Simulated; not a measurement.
Results of a calculation; reference values are marked as such.
Task: The mean radii <r> (bohr) of the occupied orbitals of an atom or ion are listed with their occupations. Code: a radial shooting solver on a logarithmic mesh with Libxc functionals. Model: Dirac Kohn-Sham, exchange-only PBE, spin-unpolarised, spherical densities, finite nucleus; Fermi nuclear charge, rms radius of each element as measured or else 0.836 A^(1/3) + 0.57 fm.

orbital  occ.      <r>
1s1/2       2  0.01457
2s1/2       2  0.06041
2p1/2       2  0.04917
2p3/2       4  0.05882
3s1/2       2   0.1553
3p1/2       2   0.1460
3p3/2       4   0.1625
3d3/2       4   0.1402
3d5/2       6   0.1452
4s1/2       2   0.3125
4p1/2       2   0.3076
4p3/2       4   0.3319
4d3/2       1   0.3183

Name the element and its charge. Open shells, if any, fill j = l - 1/2 first.

Result: Z = 88, radium, charge +51: Ra51+ in [Kr] 4d1. The 1s radius gives Z: for a bare nucleus <r> = (2 gamma + 1)/(2Z) with gamma = sqrt(1 - (Z/c)^2), 0.01439 bohr for Z = 88, and screening makes it slightly larger (0.01457 here). The occupations add up to 37, and the charge is Z minus that.

Time and hardware: the calculation behind this took 0.08 s of wall time on one thread (processor not recorded).
